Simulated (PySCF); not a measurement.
# Finite-field polarisability of S²⁺ (sulfur, charge +2)

[Ne] 3s2 3p2, high-spin 3P determinant. All numbers are calculated (PySCF 2.14, no relativity, point nucleus, in def2-QZVPPD). Frozen: [Ne]. Energy changes in a uniform field (μhartree):

```
axis  F (au)        HF       MP2      CCSD   CCSD(T)
   x  0.0051  -100.971   -96.839   -96.566   -96.494
   x  0.0102  -403.893  -387.381  -386.283  -385.996
   y  0.0052   -99.729   -96.798   -95.866   -95.758
   y  0.0104  -398.957  -387.237  -383.505  -383.073
```

By symmetry the remaining axis equals y.

Q: Derive α along x at CCSD(T) from the two fields.

A: With ΔE = −αF²/2 − γF⁴/24, α = −(16 ΔE(F) − ΔE(2F))/(6F²) = 7.420 bohr³.

Q: And the mean polarisability at each level?

A: The components xx, yy, zz at CCSD(T) are 7.420, 7.082, 7.082, the third axis being equal by symmetry to one of the two computed. Means: HF 7.505, MP2 7.255, CCSD 7.202, CCSD(T) 7.195 bohr³.
